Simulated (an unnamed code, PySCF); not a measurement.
Reaction R1 + R2 → P1, each structure at its B3LYP-D3(BJ)/def2-TZVP stationary point, reached from a drawn start (curvature not checked).
R1, F4H2OSi (SMILES F[Si](F)(F)F.O) (charge 0, multiplicity 1):
```
atom    x (Å)    y (Å)    z (Å)
----  -------  -------  -------
Si     0.7739   0.6262   0.5071
F      1.6939   1.5932   1.3456
F      1.7068  -0.1424  -0.4872
F     -0.2681   1.5408  -0.2333
F      0.0827  -0.3336   1.5423
O     -0.9478  -1.0762  -0.9518
H     -1.4119  -1.6606  -0.3426
H     -1.6296  -0.5473  -1.3801
```
P1, F4H4O2Si (SMILES F[Si](F)(F)F.O.O) (charge 0, multiplicity 1):
```xyz
11

Si     0.057     0.028     0.834
F      0.946     0.999     1.705
F      0.999    -0.872    -0.040
F     -0.999     0.874     0.042
F     -0.699    -0.883     1.878
O     -1.707    -1.783    -0.663
H     -2.158    -2.251     0.048
H     -2.352    -1.156    -1.010
O      1.592     1.731    -1.001
H      2.142     2.234    -0.390
H      2.179     1.080    -1.401
```
R2, H2O (SMILES O) (charge 0, multiplicity 1, Z-matrix in Å and degrees):
```
O
H 1 0.9627
H 1 0.9627 2 105.24
```

```tsv
level	reaction energy (kcal/mol)	minus MP2/CBS(aug-cc-pV(T+d)Z, aug-cc-pV(Q+d)Z) + ΔCCSD(T)/aug-cc-pV(D+d)Z
HF/aug-cc-pV(D+d)Z	-1.87	1.42
PBE-D3(BJ)/def2-TZVPPD	-3.06	0.23
BLYP-D3(BJ)/def2-TZVPPD	-2.72	0.57
revPBE-D3(BJ)/def2-TZVPPD	-2.26	1.03
revPBE-D4/def2-TZVPPD	-2.94	0.35
r2SCAN/def2-TZVPPD	-3.53	-0.24
r2SCAN-D3(BJ)/def2-TZVPPD	-3.89	-0.60
B3LYP/def2-TZVPPD	-1.43	1.86
B3LYP-D4/def2-TZVPPD	-3.29	0.00
PBE0-D3(BJ)/def2-TZVPPD	-3.11	0.19
BHLYP/def2-TZVPPD	-2.31	0.98
M06-2X/def2-TZVPPD	-4.18	-0.89
CAM-B3LYP-D4/def2-TZVPPD	-3.57	-0.27
wB97X-V/def2-TZVPPD	-3.38	-0.09
wB97M-V/def2-TZVPPD	-3.49	-0.20
B2PLYP-D3(BJ)/def2-TZVPPD	-3.04	0.25
B2PLYP-D4/def2-TZVPPD	-3.07	0.22
MP2/aug-cc-pV(T+d)Z	-3.31	-0.02
SCS-MP2/aug-cc-pV(D+d)Z	-3.28	0.02
MP2/CBS(aug-cc-pV(T+d)Z, aug-cc-pV(Q+d)Z) + ΔCCSD(T)/aug-cc-pV(D+d)Z	-3.29	0.00
```

 The comparison column counts from a level with limits of its own.

P less R. No zero-point or thermal terms. One arrangement of each flexible species, with no search for the lowest. No counterpoise correction.

Frozen-core correlation throughout. CBS(a, b) extrapolates the correlation energy as X⁻³ and adds the Hartree–Fock energy of set b.

Codes used: unnamed code; PySCF for M06-2X and the D3/D4 terms. No computed number here is a measurement.
